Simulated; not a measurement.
Ts, configuration [Rn] 5f14 6d9.5 7s2 7p5 6f0.5 (fractional occupations, a model configuration).

Calculated with a radial shooting solver on a logarithmic mesh with Libxc functionals: Dirac Kohn-Sham, PBEsol, spin-unpolarised, spherical densities, finite nucleus; open shells are shared between the two j in proportion to 2j + 1; Fermi nuclear charge, rms radius 6.13 fm (estimated from 0.836 A^(1/3) + 0.57 fm).

Energy parts (Ry):
total: -107027.7920
kinetic: 161518.8360
electron-nucleus: -304412.5331
Hartree: 37383.0153
exchange-correlation: -1517.1102

Orbitals (lengths in bohr, moments of r in powers of bohr; r(max) is where P^2 peaks; r(90%) holds 90 % of the orbital's charge):
orbital      occ.  eigenvalue (Ry)      <r^4>    <1/r>    r(max)  r(90%)
1s1/2           2        -15886.00  4.669e-08    209.4  0.004637  0.0173
2s1/2           2        -3302.499  5.392e-06    57.19   0.03165  0.0600
2p1/2           2        -3236.016  2.686e-06    58.84   0.01978  0.0499
2p3/2           4        -2205.666  9.594e-06    30.32   0.03280  0.0692
3s1/2           2        -895.1768  0.0001973    19.71   0.09201   0.147
3p1/2           2        -858.9853  0.0001552    20.00   0.08295   0.139
3p3/2           4        -607.8900  0.0003869    12.43    0.1080   0.174
3d3/2           4        -547.5737  0.0002301    12.33   0.08127   0.154
3d5/2           6        -507.3215  0.0002868    11.32   0.08721   0.162
4s1/2           2        -262.4393   0.003688    8.307    0.2043   0.304
4p1/2           2        -243.8568   0.003478    8.304    0.1979   0.300
4p3/2           4        -171.2349   0.007561    5.744    0.2433   0.364
4d3/2           4        -141.5871   0.007034    5.578    0.2292   0.359
4d5/2           6        -130.4890   0.008399    5.217    0.2405   0.375
4f5/2           6        -91.71838   0.006619    5.011    0.1952   0.355
4f7/2           8        -88.40519   0.007184    4.877    0.1999   0.362
5s1/2           2        -72.06226    0.05158    3.843    0.4047   0.584
5p1/2           2        -63.42027    0.05487    3.764    0.4061   0.594
5p3/2           4        -41.90690     0.1168    2.774    0.4897   0.717
5d3/2           4        -29.13308     0.1475    2.578    0.5022   0.763
5d5/2           6        -26.19673     0.1769    2.428    0.5247   0.798
5f5/2           6        -10.89994     0.3141    2.093    0.5516   0.923
5f7/2           8        -10.22692     0.3448    2.038    0.5632   0.945
6s1/2           2        -15.35194     0.7917    1.752    0.7866    1.15
6p1/2           2        -11.99511     0.9877    1.652    0.8164    1.22
6p3/2           4         -6.94767      2.393    1.233     1.002    1.52
6d3/2         3.8         -2.89028      5.593    1.007     1.145    1.89
6d5/2         5.7         -2.42117      7.286   0.9388     1.209    2.02
6f5/2    0.214286         -0.02041     774400  0.03949     27.19    35.9
6f7/2    0.285714         -0.02041     774400  0.03949     27.19    35.9
7s1/2           2         -2.08702      21.73   0.7091     1.674    2.65
7p1/2     1.66667         -1.22155      41.31   0.6072     1.868    3.12
7p3/2     3.33333         -0.59180      150.5   0.4280     2.489    4.31

The highest occupied level is 6f7/2 at -0.278 eV. The density falls to 0.001 e/bohr^3 at r = 4.71 bohr. Summed over all electrons, <r^2> = 484.0 bohr^2, which gives a Langevin (diamagnetic) susceptibility term of -383 x 10^-6 cm^3/mol.

Cost: the run behind this took 0.72 s on one thread (processor not recorded).
